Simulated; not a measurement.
The numbers below are computed, except where a source is named.
F II, configuration [He] 2s2 2p4. Level of theory: scalar-relativistic Kohn-Sham, LDA (Slater exchange, VWN5 correlation), spin-polarised, spherical densities, point nucleus; open shells are filled with parallel spins first (a radial shooting solver on a logarithmic mesh with Libxc functionals).

Unscreened Slater integrals over Kohn-Sham orbitals (hartree). They are taken over the spin-up orbitals.

F0(2p,2p): 0.95810
F2(2p,2p): 0.43196
F0(2p,2s): 0.94895
G1(2p,2s): 0.57343
F0(2p,1s): 1.3749
G1(2p,1s): 0.15987
F0(2s,2s): 0.94803
F0(2s,1s): 1.3476
G0(2s,1s): 0.10201
F0(1s,1s): 5.3128

Derived for the open shells (J is the average intra-shell exchange parameter used in DFT+U). 2p: J = F2/5 = 0.08639 hartree; in LS coupling 1D lies 6 F2/25 = 0.1037 hartree above 3P.

The calculation behind this took 0.07 s (wall time) on one thread (processor not recorded).
